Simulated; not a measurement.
Po1.75+, 82.25 electrons, occupied as [Xe] 4f14 5d9.25 6s2 6p3 (fractional occupations, a model configuration).

All-electron calculation, scalar-relativistic Kohn-Sham, r2SCAN, spin-unpolarised, spherical densities, finite nucleus; meta-GGA in the generalised Kohn-Sham scheme; Fermi nuclear charge, rms radius 5.5628 fm. Program: a radial shooting solver on a logarithmic mesh with Libxc functionals.

Energy parts (hartree):
| part | energy |
|---|---|
| total | -22186.3978 |
| kinetic | 25238.0123 |
| electron-nucleus | -55447.5397 |
| Hartree | 8425.6821 |
| exchange-correlation | -402.5525 |

Orbitals (lengths in bohr, moments of r in powers of bohr; <r^-3> diverges for s and p1/2):
[
 {"orbital": "1s", "occ.": "2", "eigenvalue (hartree)": "-3430.350", "<r^-3>": "-", "<r^2>": "0.0003357", "<1/r>": "105.2"},
 {"orbital": "2s", "occ.": "2", "eigenvalue (hartree)": "-620.9419", "<r^-3>": "-", "<r^2>": "0.005074", "<1/r>": "24.75"},
 {"orbital": "2p", "occ.": "6", "eigenvalue (hartree)": "-529.8383", "<r^-3>": "32580", "<r^2>": "0.004360", "<1/r>": "21.54"},
 {"orbital": "3s", "occ.": "2", "eigenvalue (hartree)": "-151.7575", "<r^-3>": "-", "<r^2>": "0.03253", "<1/r>": "9.177"},
 {"orbital": "3p", "occ.": "6", "eigenvalue (hartree)": "-125.7129", "<r^-3>": "7648", "<r^2>": "0.03392", "<1/r>": "8.250"},
 {"orbital": "3d", "occ.": "10", "eigenvalue (hartree)": "-99.86584", "<r^-3>": "910.8", "<r^2>": "0.02816", "<1/r>": "7.716"},
 {"orbital": "4s", "occ.": "2", "eigenvalue (hartree)": "-36.16541", "<r^-3>": "-", "<r^2>": "0.1544", "<1/r>": "3.956"},
 {"orbital": "4p", "occ.": "6", "eigenvalue (hartree)": "-27.59806", "<r^-3>": "1903", "<r^2>": "0.1772", "<1/r>": "3.548"},
 {"orbital": "4d", "occ.": "10", "eigenvalue (hartree)": "-17.86988", "<r^-3>": "202.3", "<r^2>": "0.1977", "<1/r>": "3.193"},
 {"orbital": "4f", "occ.": "14", "eigenvalue (hartree)": "-7.21047", "<r^-3>": "42.07", "<r^2>": "0.2188", "<1/r>": "2.814"},
 {"orbital": "5s", "occ.": "2", "eigenvalue (hartree)": "-7.19109", "<r^-3>": "-", "<r^2>": "0.7344", "<1/r>": "1.688"},
 {"orbital": "5p", "occ.": "6", "eigenvalue (hartree)": "-4.74425", "<r^-3>": "374.8", "<r^2>": "0.9481", "<1/r>": "1.456"},
 {"orbital": "5d", "occ.": "9.25", "eigenvalue (hartree)": "-1.97068", "<r^-3>": "28.52", "<r^2>": "1.527", "<1/r>": "1.137"},
 {"orbital": "6s", "occ.": "2", "eigenvalue (hartree)": "-1.24919", "<r^-3>": "-", "<r^2>": "4.299", "<1/r>": "0.6595"},
 {"orbital": "6p", "occ.": "3", "eigenvalue (hartree)": "-0.74938", "<r^-3>": "46.78", "<r^2>": "6.640", "<1/r>": "0.5213"}
]

The highest occupied level is 6p at -20.392 eV. The density falls to 0.001 e/bohr^3 at r = 4.13 bohr. Summed over all electrons, <r^2> = 56.79 bohr^2, which gives a Langevin (diamagnetic) susceptibility term of -45 x 10^-6 cm^3/mol.

The run behind this needed 0.14 s on one thread (processor not recorded).
